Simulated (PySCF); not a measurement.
## Low-lying terms of Po(6+) (polonium, charge +6)

Ground state [Xe] 4f14 5d10, ¹S. Computed with PySCF 2.14 in aug-cc-pVTZ-PP with one added diffuse shell each of d, f type with ECP60MDF (6s5p5d3f, 67 functions), with a scalar-relativistic core potential. Vertical excitation energies in eV without spin-orbit coupling; excited terms of each kind are numbered among those the solver found. Frozen: 5s2 5p6.

```tsv
term	leading excitation	EOM-EE-CCSD
1 3D	5d → s	25.470
1 1D	5d → s	26.562
1 3P°	5d → p	41.500
1 3F°	5d → p	42.182
1 1F°	5d → p	42.669
1 1D°	5d → p	43.340
1 3D°	5d → p	43.388
1 1P°	5d → p	43.427
1 3G	5d → d	61.171
1 1G	5d → d	61.438
1 1F	5d → d	61.951
```

The spin-orbit splitting of the hole, absent here, rivals or exceeds the spacing of these terms, so the LS terms are model states.

The solver can miss terms.

Time and hardware: the PySCF run behind this took 71 s on one thread of Arm Neoverse V2. The host was shared with other jobs.
